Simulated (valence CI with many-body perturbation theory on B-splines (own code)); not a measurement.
The numbers below are computed, except where a source is named.
**Basis-set convergence for At53+**

Method: valence CI with perturbative core correlation (CI+MBPT): four valence electrons over a frozen Dirac-Fock core [Ar] 3d10, a basis of 9 s, 9 p, 8 d, 6 f, 3 g, 1 h functions for each j, with the one-electron correlation potential Σ1 (screened to all orders), the two-electron term Σ2, the three-electron term Σ3, Breit, model QED; selected single and double excitations, second order for the rest, scaled by the run's own slope (own B-spline code, finite nucleus).

No measured spectrum was set against this ion. As an estimate, large intervals hold to a few tenths of a per cent, small ones and those within an open d or f shell to about a per cent.

The reference run has the lowest level (4s^2 4p1/2^2) J=0 and an ionisation energy of 3314.24 eV. Its largest variational space holds 19998 state functions.

Levels are named by their leading jj configuration (3d3/2^4 stands for four electrons in 3d with j = 3/2), which in mixed levels can hold well under half, so a name can repeat and another be missing. Letters in brackets count levels of one name in rising energy.

Changed runs:
A. basis 6 s, 6 p, 5 d, 3 f, 1 g
B. basis 5 s, 5 p, 4 d, 2 f

Excitation energies of the reference run in cm⁻¹, and shifts in cm⁻¹:

```tsv
Level	Reference	A	B
(4s^2 4p1/2 4p3/2) J=1	1590450	-146	-504
(4s^2 4p1/2 4p3/2) J=2	1632470	-28	-27
(4s 4p1/2^2 4p3/2) J=2	2606090	-152	-462
(4s 4p1/2^2 4p3/2) J=1	2749770	-14	+112
(4s^2 4p1/2 4d3/2) J=2	3141980	-22	+234
(4s^2 4p3/2^2) J=2	3255210	-144	-401
(4s^2 4p1/2 4d3/2) J=1	3327770	+275	+1556
(4s^2 4p3/2^2) J=0	3345860	-12	+103
(4s^2 4p1/2 4d5/2) J=2	3575730	+1.3	+399
(4s^2 4p1/2 4d5/2) J=3	3584810	+128	+956
(4s 4p1/2 4p3/2^2) J=2 [a]	4161370	-283	-876
(4s 4p1/2^2 4d3/2) J=1	4169450	-69	+186
Ionisation energy (eV)	3314.24	-0.045	-0.16
```

Time and hardware: 3 timed runs behind this needed 34 to 73 s of wall time each, on one thread of Arm Neoverse N1. The hosts were shared, so the times are rough.
